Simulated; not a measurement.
Species: the dysprosium ion Dy2+. Configuration: [Kr] 4d10 4f10 5s2 5p5 5f1 (not the ground configuration). All-electron calculation, Dirac Kohn-Sham, PBE, spin-unpolarised, spherical densities, point nucleus; open shells are shared between the two j in proportion to 2j + 1. Program: a radial shooting solver on a logarithmic mesh with Libxc functionals.

Normalised radial functions P(r) = r R(r) (large component), r in bohr:

r,5p1/2,4f7/2
0.001984,0.0076,0.0000
0.003206,0.0141,0.0000
0.005181,0.0267,0.0000
0.008373,0.0510,0.0000
0.01364,0.0957,0.0001
0.02204,0.1619,0.0006
0.03562,0.2239,0.0034
0.05757,0.1894,0.0170
0.09304,-0.0504,0.0710
0.1504,-0.3225,0.2374
0.243,-0.0702,0.5859
0.3927,0.4767,0.9851
0.6346,0.0441,1.0662
1.026,-0.8574,0.7648
1.671,-0.7919,0.3785
2.7,-0.2318,0.1207
4.364,-0.0177,0.0189
7.052,-0.0002,0.0009
11.4,0.0000,0.0000
18.42,0.0000,0.0000

5p1/2: eigenvalue -50.783 eV, 3 radial nodes at r = 0.0863, 0.257, 0.648 bohr, <r> = 1.43 bohr, 90 % of the charge inside 2.09 bohr. 4f7/2: eigenvalue -25.291 eV, 0 radial nodes, <r> = 0.848 bohr, 90 % of the charge inside 1.47 bohr.

The run behind this took 0.19 s (wall time) on one thread (processor not recorded).
